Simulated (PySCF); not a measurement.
# Finite-field polarisability of In⁺ (indium, charge +1)

[Kr] 4d10 5s2, closed-shell 1S. Calculation: PySCF 2.14, in x2c-TZVPPall with one added diffuse shell each of s, p, d, f type (9s7p5d3f, 76 functions); the spin-free X2C one-electron Hamiltonian (Gaussian nucleus). Frozen: [Kr] 4d10. Energy changes in a uniform field (μhartree):

```csv
axis,F (au),HF,MP2,CCSD,CCSD(T)
x,0.0026,-99.134,-95.592,-93.070,-93.070
x,0.0052,-396.619,-382.455,-372.376,-372.376
```

Derive α along x at CCSD(T) from the two fields.

With ΔE = −αF²/2 − γF⁴/24, α = −(16 ΔE(F) − ΔE(2F))/(6F²) = 27.53 bohr³.

And the mean polarisability at each level?

HF 29.33, MP2 28.28, CCSD 27.53, CCSD(T) 27.53 bohr³.
